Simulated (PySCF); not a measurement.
PySCF job for C5H6O2, SMILES C#CCC1OCO1, TDA-B3LYP/def2-SVPD. The structure is a stationary point at PBE0-D3(BJ)/def2-SVP. This is a generated structure with no PubChem entry under its InChIKey; it may be hypothetical. Other conformers were not sampled.

```python
import numpy as np
from pyscf import gto, scf, dft, tdscf

mol = gto.M(
    atom='''
    C    -0.91266252   -2.42326227   -0.00000000
    C     0.04457514   -1.68297844    0.00000000
    C     1.19051406   -0.78607050    0.00000000
    C     0.80838716    0.68453021    0.00000000
    O    -0.08889051    1.05500881    1.02353859
    C    -0.97770604    1.44667096    0.00000000
    O    -0.08889050    1.05500882   -1.02353860
    H    -1.75979630   -3.08367854   -0.00000001
    H     1.82161216   -0.97103710    0.88593558
    H     1.82161217   -0.97103710   -0.88593557
    H     1.72938271    1.30509563    0.00000001
    H    -1.92314108    0.87188452   -0.00000001
    H    -1.18606847    2.53529178   -0.00000001
    ''',
    basis='def2-SVPD',
    charge=0,
    spin=0,
    symmetry=True,
    max_memory=1600,
    verbose=4,
)
mf = dft.RKS(mol, xc='b3lyp').density_fit(auxbasis='def2-universal-jkfit')
mf.grids.level = 3
mf.conv_tol = 1e-9
mf.max_cycle = 100
mf.kernel()
mf.grids = dft.Grids(mol).set(level=1).build(with_non0tab=True)  # coarser grid for the response kernel
td = tdscf.TDA(mf)
td.singlet = True
td.nstates = 10
td.conv_tol = 1e-4
td.positive_eig_threshold = 1e-6
td.kernel(x0=td.get_init_guess(mf, 15))
td.analyze()
tt = tdscf.TDA(mf)
tt.singlet = False
tt.nstates = 4
tt.conv_tol = 1e-4
tt.positive_eig_threshold = 1e-6
tt.kernel(x0=tt.get_init_guess(mf, 9))
tt.analyze(verbose=3)
```

It prints:

```
PySCF version 2.14.0

[INPUT] verbose = 4
[INPUT] num. atoms = 13
[INPUT] num. electrons = 52
[INPUT] charge = 0
[INPUT] spin (= nelec alpha-beta = 2S) = 0
[INPUT] symmetry True subgroup None
[INPUT] Mole.unit = angstrom
[INPUT] Symbol           X                Y                Z      unit          X                Y                Z       unit  Magmom
[INPUT]  1 C     -0.912662520000  -2.423262270000   0.000000000000 AA   -1.724682206955  -4.579302018292   0.000000000000 Bohr   0.0
[INPUT]  2 C      0.044575140000  -1.682978440000   0.000000000000 AA    0.084234806564  -3.180368325148   0.000000000000 Bohr   0.0
[INPUT]  3 C      1.190514060000  -0.786070500000   0.000000000000 AA    2.249745520844  -1.485457959600   0.000000000000 Bohr   0.0
[INPUT]  4 C      0.808387160000   0.684530210000   0.000000000000 AA    1.527630335015   1.293574620891   0.000000000000 Bohr   0.0
[INPUT]  5 O     -0.088890510000   1.055008810000   1.023538590000 AA   -0.167978718973   1.993677709903   1.934207613023 Bohr   0.0
[INPUT]  6 C     -0.977706040000   1.446670960000   0.000000000000 AA   -1.847596645933   2.733811906762   0.000000000000 Bohr   0.0
[INPUT]  7 O     -0.088890500000   1.055008820000  -1.023538600000 AA   -0.167978700076   1.993677728801  -1.934207631921 Bohr   0.0
[INPUT]  8 H     -1.759796300000  -3.083678540000  -0.000000010000 AA   -3.325533042023  -5.827307896799  -0.000000018897 Bohr   0.0
[INPUT]  9 H      1.821612160000  -0.971037100000   0.885935580000 AA    3.442348087577  -1.834994175792   1.674175610208 Bohr   0.0
[INPUT] 10 H      1.821612170000  -0.971037100000  -0.885935570000 AA    3.442348106475  -1.834994175792  -1.674175591310 Bohr   0.0
[INPUT] 11 H      1.729382710000   1.305095630000   0.000000010000 AA    3.268059686458   2.466273307067   0.000000018897 Bohr   0.0
[INPUT] 12 H     -1.923141080000   0.871884520000  -0.000000010000 AA   -3.634209940100   1.647622955048  -0.000000018897 Bohr   0.0
[INPUT] 13 H     -1.186068470000   2.535291780000  -0.000000010000 AA   -2.241344573282   4.791007110061  -0.000000018897 Bohr   0.0

nuclear repulsion = 292.299427279837
point group symmetry = Cs
symmetry origin: [-3.27067986e-09 -3.63408841e-10 -3.27067981e-09]
symmetry axis x: [ 1.00000000e+00 -9.12966750e-10  2.49541519e-11]
symmetry axis y: [-9.12966750e-10 -1.00000000e+00  1.82479708e-09]
symmetry axis z: [-2.49541502e-11  1.82479708e-09  1.00000000e+00]
num. orbitals of irrep A' = 125
num. orbitals of irrep A" = 69
number of shells = 82
number of NR pGTOs = 276
number of NR cGTOs = 194
basis = def2-SVPD
ecp = {}


******** <class 'pyscf.df.df_jk.DFSymAdaptedRKS'> ********
method = DFSymAdaptedRKS
initial guess = minao
damping factor = 0
level_shift factor = 0
DIIS = <class 'pyscf.scf.diis.CDIIS'>
diis_start_cycle = 1
diis_space = 8
diis_damp = 0
SCF conv_tol = 1e-09
SCF conv_tol_grad = None
SCF max_cycles = 100
direct_scf = False
XC library pyscf.dft.libxc version 7.1.2
    S. Lehtola, C. Steigemann, M. J. T. Oliveira, and M. A. L. Marques,  SoftwareX 7, 1–5 (2018)
XC functionals = b3lyp
    P. J. Stephens, F. J. Devlin, C. F. Chabalowski, and M. J. Frisch,  J. Phys. Chem. 98, 11623 (1994)
radial grids:
    Treutler-Ahlrichs [JCP 102, 346 (1995); DOI:10.1063/1.469408] (M4) radial grids

becke partition: Becke, JCP 88, 2547 (1988); DOI:10.1063/1.454033
pruning grids: <function nwchem_prune>
grids dens level: 3
symmetrized grids: True
atomic radii adjust function: <function treutler_atomic_radii_adjust>
small_rho_cutoff = 0
Freeze 0 electrons in irreps []
    52 free electrons in irreps A' A"
Set gradient conv threshold to 3.16228e-05
Initial guess from minao.
tot grids = 157608
******** <class 'pyscf.df.df.DF'> ********
auxbasis = def2-universal-jkfit
init E= -345.224325687285
HOMO (A') = -0.302160214759522  LUMO (A') = -0.0425870305213021  gap/eV = 7.06335
cycle= 1 E= -344.089395328455  delta_E= 1.13  |g|= 0.861  |ddm|= 10.1
HOMO (A') = -0.189640700588258  LUMO (A') = 0.010331851175251  gap/eV = 5.44153
cycle= 2 E= -343.882264586119  delta_E= 0.207  |g|= 1.36  |ddm|= 3.33
HOMO (A') = -0.259714372094189  LUMO (A') = 0.0109827266359752  gap/eV = 7.36604
cycle= 3 E= -344.231486264275  delta_E= -0.349  |g|= 0.108  |ddm|= 1.82
HOMO (A') = -0.263065736986857  LUMO (A') = 0.00488268612494958  gap/eV = 7.29125
cycle= 4 E= -344.233402110219  delta_E= -0.00192  |g|= 0.0545  |ddm|= 0.236
HOMO (A') = -0.262311527046334  LUMO (A') = 0.00720442198319526  gap/eV = 7.33390
cycle= 5 E= -344.233915915356  delta_E= -0.000514  |g|= 0.0323  |ddm|= 0.107
HOMO (A') = -0.262823517992858  LUMO (A') = 0.00738423041006575  gap/eV = 7.35273
cycle= 6 E= -344.234169990416  delta_E= -0.000254  |g|= 0.00567  |ddm|= 0.0479
HOMO (A') = -0.262544907706449  LUMO (A') = 0.00733070003985148  gap/eV = 7.34369
cycle= 7 E= -344.23417854907  delta_E= -8.56e-06  |g|= 0.000668  |ddm|= 0.013
HOMO (A') = -0.262640149506407  LUMO (A') = 0.00728815949787665  gap/eV = 7.34512
cycle= 8 E= -344.234178651154  delta_E= -1.02e-07  |g|= 0.000227  |ddm|= 0.00183
HOMO (A') = -0.262622281657184  LUMO (A') = 0.00729672328965991  gap/eV = 7.34487
cycle= 9 E= -344.234178662986  delta_E= -1.18e-08  |g|= 3.6e-05  |ddm|= 0.000549
HOMO (A') = -0.262623200860874  LUMO (A') = 0.00729761336890089  gap/eV = 7.34492
cycle= 10 E= -344.234178663264  delta_E= -2.78e-10  |g|= 1.37e-05  |ddm|= 0.000127
HOMO (A') = -0.26262335191961  LUMO (A') = 0.00729760849998584  gap/eV = 7.34492
Extra cycle  E= -344.234178663245  delta_E= 1.92e-11  |g|= 1.67e-05  |ddm|= 6e-05
converged SCF energy = -344.234178663245
tot grids = 51096
Overwritten attributes  positive_eig_threshold  of <class 'pyscf.tdscf.rks.TDA'>


******** <class 'pyscf.tdscf.rks.TDA'> for <class 'pyscf.df.df_jk.DFSymAdaptedRKS'> ********
nstates = 10 singlet
deg_eia_thresh = 1.000e-03
wfnsym = None
conv_tol = 0.0001
eigh lindep = 1e-12
eigh level_shift = 0
eigh max_cycle = 100


Excitation energies (eV)
[6.41842673 6.42615273 6.60952211 6.75665466 6.77992106 6.99125094
 7.28091608 7.29098286 7.32634409 7.60306331]

** Singlet excitation energies and oscillator strengths **
Excited State   1:   A'      6.41843 eV    193.17 nm  f=0.0418
      25 -> 28       -0.16398
      25 -> 30        0.14282
      26 -> 27       -0.65946
Excited State   2:   A"      6.42615 eV    192.94 nm  f=0.0001
      24 -> 28       -0.10744
      24 -> 30        0.10437
      25 -> 27        0.57199
      25 -> 29       -0.25943
      25 -> 31        0.10875
      25 -> 32        0.20349
      26 -> 28        0.12389
Excited State   3:   A"      6.60952 eV    187.58 nm  f=0.0023
      24 -> 28        0.11591
      24 -> 30       -0.19003
      25 -> 27        0.13889
      26 -> 28       -0.64030
Excited State   4:   A"      6.75665 eV    183.50 nm  f=0.0003
      24 -> 28       -0.33013
      24 -> 30        0.18785
      25 -> 27       -0.12980
      26 -> 30       -0.57039
Excited State   5:   A'      6.77992 eV    182.87 nm  f=0.0120
      24 -> 27       -0.38281
      24 -> 29        0.14241
      24 -> 32       -0.10224
      25 -> 28        0.31475
      25 -> 30       -0.24172
      26 -> 27       -0.20928
      26 -> 29       -0.31159
Excited State   6:   A'      6.99125 eV    177.34 nm  f=0.0076
      24 -> 27        0.25994
      25 -> 28       -0.11858
      26 -> 29       -0.61322
      26 -> 31       -0.11060
Excited State   7:   A"      7.28092 eV    170.29 nm  f=0.0023
      24 -> 28       -0.39689
      24 -> 30        0.31304
      25 -> 27       -0.11589
      25 -> 29       -0.14098
      26 -> 28       -0.23760
      26 -> 30        0.37908
Excited State   8:   A'      7.29098 eV    170.05 nm  f=0.0120
      24 -> 27       -0.22116
      24 -> 29       -0.18062
      26 -> 31       -0.62940
Excited State   9:   A"      7.32634 eV    169.23 nm  f=0.0116
      24 -> 28        0.12537
      25 -> 27       -0.30056
      25 -> 29       -0.54581
      25 -> 31        0.26052
Excited State  10:   A'      7.60306 eV    163.07 nm  f=0.0270
      24 -> 27        0.22377
      25 -> 28        0.40843
      25 -> 30        0.34189
      26 -> 31       -0.14866
      26 -> 32        0.34430

** Transition electric dipole moments (AU) **
state          X           Y           Z        Dip. S.      Osc.
  1         0.3780      0.3503      0.0000      0.2656      0.0418
  2         0.0000      0.0000     -0.0259      0.0007      0.0001
  3         0.0000      0.0000     -0.1196      0.0143      0.0023
  4         0.0000      0.0000      0.0435      0.0019      0.0003
  5         0.2345      0.1307      0.0000      0.0721      0.0120
  6        -0.1160      0.1761      0.0000      0.0445      0.0076
  7         0.0000      0.0000     -0.1131      0.0128      0.0023
  8        -0.1359      0.2209      0.0000      0.0673      0.0120
  9         0.0000      0.0000     -0.2538      0.0644      0.0116
 10         0.1417      0.3532      0.0000      0.1448      0.0270

** Transition velocity dipole moments (imaginary part, AU) **
state          X           Y           Z        Dip. S.      Osc.
  1         0.0485      0.0513      0.0000      0.0050      0.0141
  2         0.0000      0.0000     -0.0031      0.0000      0.0000
  3         0.0000      0.0000     -0.0115      0.0001      0.0004
  4         0.0000      0.0000      0.0010      0.0000      0.0000
  5         0.0416      0.0203      0.0000      0.0021      0.0057
  6        -0.0113      0.0532      0.0000      0.0030      0.0077
  7         0.0000      0.0000     -0.0122      0.0001      0.0004
  8        -0.0251      0.0491     -0.0000      0.0030      0.0076
  9         0.0000      0.0000     -0.0624      0.0039      0.0097
 10         0.0159      0.0661      0.0000      0.0046      0.0110

** Transition magnetic dipole moments (imaginary part, AU) **
state          X           Y           Z
  1        -0.0000     -0.0000     -0.1746
  2        -0.0373     -0.1387      0.0000
  3         0.6117     -0.3997      0.0000
  4         0.5231     -0.2453     -0.0000
  5        -0.0000     -0.0000      0.2582
  6        -0.0000      0.0000      0.9630
  7        -0.3863      0.0411     -0.0000
  8        -0.0000      0.0000     -0.5308
  9        -0.5720      0.4561      0.0000
 10        -0.0000     -0.0000     -0.4949


******** <class 'pyscf.tdscf.rks.TDA'> for <class 'pyscf.df.df_jk.DFSymAdaptedRKS'> ********
nstates = 4 triplet
deg_eia_thresh = 1.000e-03
wfnsym = None
conv_tol = 0.0001
eigh lindep = 1e-12
eigh level_shift = 0
eigh max_cycle = 100


Excitation energies (eV)
[5.32995449 5.78934859 5.80889669 6.28804188]

** Triplet excitation energies and oscillator strengths **
Excited State   1:   A'      5.32995 eV    232.62 nm  f=0.0000
Excited State   2:   A"      5.78935 eV    214.16 nm  f=0.0000
Excited State   3:   A'      5.80890 eV    213.44 nm  f=0.0000
Excited State   4:   A"      6.28804 eV    197.17 nm  f=0.0000
```

The run converged.
